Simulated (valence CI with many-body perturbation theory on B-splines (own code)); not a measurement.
## Which ion has this spectrum?

A relativistic CI+MBPT calculation for an atom or ion with 13 electrons gives these levels (Ry):

| J | Parity | E | g |
| --- | --- | --- | --- |
| 1/2 | odd | 0.00 | 0.62 |
| 1/2 | even | 23.50 | 1.98 |
| 3/2 | odd | 190.66 | 1.30 |
| 3/2 | even | 210.03 | 1.56 |
| 5/2 | even | 212.33 | 1.30 |
| 3/2 | even | 213.98 | 0.96 |
| 1/2 | even | 216.01 | 1.30 |
| 3/2 | even | 219.91 | 0.84 |
| 3/2 | odd | 235.11 | 0.57 |
| 5/2 | odd | 237.61 | 0.98 |
| 3/2 | odd | 237.97 | 1.17 |
| 1/2 | odd | 241.32 | 0.41 |
| 3/2 | odd | 243.22 | 1.24 |
| 5/2 | even | 253.49 | 1.17 |

The energies are calculated, and their last digits are not significant.

Question: Which is it?
A. Mt96+
B. Hs95+
C. Bh94+
D. Cn99+

Answer: A. Mt96+, ground level (3s^2 3p1/2) J=1/2.

The calculation behind this needed 83 s of wall time on one thread of Arm Neoverse V1. The host was shared with other jobs, which can slow a run.
